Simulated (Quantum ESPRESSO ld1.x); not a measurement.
Question: Species: Np21+. Configuration: [Xe] 4f14 5d4. All-electron calculation, scalar-relativistic Kohn-Sham, relativistic LDA (MacDonald-Vosko exchange, VWN5 correlation), spin-unpolarised, spherical densities, point nucleus. Program: ld1.x of Quantum ESPRESSO 7.5. Some entries of the table are withheld. Estimate them.

orbital  occ.  eigenvalue (eV)  <r> (bohr)
1s          2          -118794     0.01348
2s          2         -22706.4     0.05659
2p          6         -18897.0     0.05286
3s          2         -6106.29      0.1459
3p          6              (1)      0.1503
3d         10         -4151.99         (2)
4s          2         -1904.64      0.3148
4p          6              (3)      0.3389
4d         10         -1215.47      0.3501
4f         14         -853.438      0.3425
5s          2         -756.701      0.6314
5p          6         -640.422      0.6949
5d          4         -516.258      0.7666

Answer: 
(1) 3p eigenvalue (eV): -5050.37
(2) 3d <r> (bohr): 0.1366
(3) 4p eigenvalue (eV): -1558.06

Time and hardware: the run behind this took 1.2 s of wall time on one thread (processor not recorded).
